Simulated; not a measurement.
Basis sets compared for Co(NCS)2(THF)2 (C₁₀H₁₆CoN₂O₂S₂). Total charge 0; doublet. Geometry PBE-D4/def2-SVP. The program on 2 threads of AMD EPYC 7R13 on a shared host and a share (18 GiB) of an NVIDIA H100 80GB HBM3; times are rough, and most runs start from earlier orbitals.

```xyz
33

Co    0.876   -0.316   -0.617
N     1.249   -1.911   -1.395
C     1.176   -2.988   -1.924
S     1.063   -4.450   -2.594
N     2.345    0.614   -1.133
C     3.265    1.385   -1.202
S     4.469    2.452   -1.300
O     0.444    1.113    0.696
C    -0.182    2.292    0.100
C     0.183    3.438    1.034
C     1.591    3.035    1.499
C     1.457    1.527    1.673
H    -1.266    2.079    0.017
H     0.246    2.439   -0.915
H     0.159    4.417    0.517
H    -0.521    3.485    1.892
H     2.347    3.263    0.719
H     1.901    3.537    2.435
H     2.386    0.965    1.462
H     1.068    1.243    2.675
O    -0.994   -0.914   -0.310
C    -1.147   -1.809    0.835
C    -2.380   -2.645    0.511
C    -2.275   -2.790   -1.015
C    -1.789   -1.409   -1.441
H    -1.235   -1.173    1.737
H    -0.235   -2.438    0.910
H    -2.372   -3.616    1.042
H    -3.306   -2.105    0.797
H    -1.525   -3.560   -1.291
H    -3.237   -3.059   -1.493
H    -1.142   -1.416   -2.337
H    -2.621   -0.687   -1.585
```

Single mean-field runs in def2-TZVP are fitted with def2-universal-jkfit. At PBE-D4/def2-SVP, PBE0-D4/def2-SVP, PBE0-D4/def2-TZVP the charge 0 doublet is spin-contaminated (final ⟨S²⟩ up to 0.91, 0.75 for a pure state). At PBE0-D4/def2-TZVP a quartet of charge 0 lies 1.17 eV below the doublet, each at its own geometry.

```tsv
level	functions	energy (Eh)	HOMO (eV)	LUMO (eV)	wall time
PBE-D4/def2-SVP	343	-2827.6210	-4.34	-3.74	12 s
PBE0-D4/def2-SVP	343	-2827.7187	-5.88	-1.94	14 s
```

Q: Estimate the rows for PBE-D4/def2-TZVP, PBE0-D4/def2-TZVP (with forces).

A: 
```csv
level,functions,energy (Eh),HOMO (eV),LUMO (eV),wall time
PBE-D4/def2-TZVP,649,-2828.8075,-4.58,-4.02,9.5 s
PBE0-D4/def2-TZVP (with forces),649,-2828.8880,-6.05,-2.20,41 s
```
